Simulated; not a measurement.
Computed order of ionisation of mendelevium. At each step one electron was removed from each of the four highest sub-shells of the ion before, moves of one valence electron (up to charge 6) and the configuration listed by NIST were tried, and the lowest configuration was kept. Level of theory: scalar-relativistic Kohn-Sham, PBEsol, spin-polarised, spherical densities, finite nucleus; Fermi nuclear charge, rms radius of each element as measured or else 0.836 A^(1/3) + 0.57 fm (a radial shooting solver on a logarithmic mesh with Libxc functionals). Open shells are filled with parallel spins first.

Md: lowest configuration found [Rn] 5f13 7s2; NIST configuration same; margin to the next tried (eV) 0.512; IE (eV) 6.113; NIST IE (eV) 6.6; kind semi-emp.
Md+: lowest configuration found [Rn] 5f14; NIST configuration [Rn] 5f13 7s1 lies 0.442 eV higher; margin to the next tried (eV) 0.442; IE (eV) 13.349; NIST IE (eV) 12.4; kind semi-emp.
Md2+: lowest configuration found [Rn] 5f13; NIST configuration same; margin to the next tried (eV) 6.034; IE (eV) 27.544; NIST IE (eV) 24.3; kind semi-emp.
Md3+: lowest configuration found [Rn] 5f12; NIST configuration same; margin to the next tried (eV) 12.373; IE (eV) 43.448; NIST IE (eV) 40.0; kind semi-emp.
Md4+: lowest configuration found [Rn] 5f11; NIST configuration same; margin to the next tried (eV) 16.618; IE (eV) 60.691; NIST IE (eV) 54; kind theory
Md5+: lowest configuration found [Rn] 5f10; NIST configuration same; margin to the next tried (eV) 14.199; IE (eV) 79.074; NIST IE (eV) 76; kind theory
Md6+: lowest configuration found [Rn] 5f9; NIST configuration same; margin to the next tried (eV) 11.459; IE (eV) 98.463; NIST IE (eV) 96; kind theory
Md7+: lowest configuration found [Rn] 5f8; NIST configuration same; margin to the next tried (eV) 8.441; IE (eV) 118.76; NIST IE (eV) 115; kind theory
Md8+: lowest configuration found [Rn] 5f7; NIST configuration same; margin to the next tried (eV) 5.178; IE (eV) 141.58; NIST IE (eV) 144; kind theory
Md9+: lowest configuration found [Hg] 5f7 6p5; NIST configuration [Rn] 5f6 lies 3.885 eV higher; margin to the next tried (eV) 3.885; IE (eV) 157.31; NIST IE (eV) 162; kind theory
Md10+: lowest configuration found [Hg] 5f7 6p4; NIST configuration differs (not computed); margin to the next tried (eV) 6.960; IE (eV) 173.04; NIST IE (eV) 187; kind theory
Md11+: lowest configuration found [Hg] 5f7 6p3; NIST configuration differs (not computed); margin to the next tried (eV) 10.481; IE (eV) 197.07; NIST IE (eV) 215; kind theory
Md12+: lowest configuration found [Hg] 5f7 6p2; NIST configuration same; margin to the next tried (eV) 6.125; IE (eV) 214.30; NIST IE (eV) 240; kind theory
Md13+: lowest configuration found [Hg] 5f7 6p1; NIST configuration [Hg] 5f6 6p2 lies 8.649 eV higher; margin to the next tried (eV) 8.649; IE (eV) 231.66; NIST IE (eV) 260; kind theory

Reference values: NIST Atomic Spectra Database (exp. = measured, semi-emp. = semi-empirical, theory = theoretical value adopted there). Open shells are spherical and high-spin; term and fine-structure splittings are not resolved. Spin-orbit splitting is averaged out at the scalar-relativistic level.

Beside tabulated values, note that scalar-relativistic runs lack spin-orbit coupling.

Run times: 15 timed runs behind this took 0.26 to 3.9 s of wall time each (median 0.3 s), on one thread (processor not recorded).
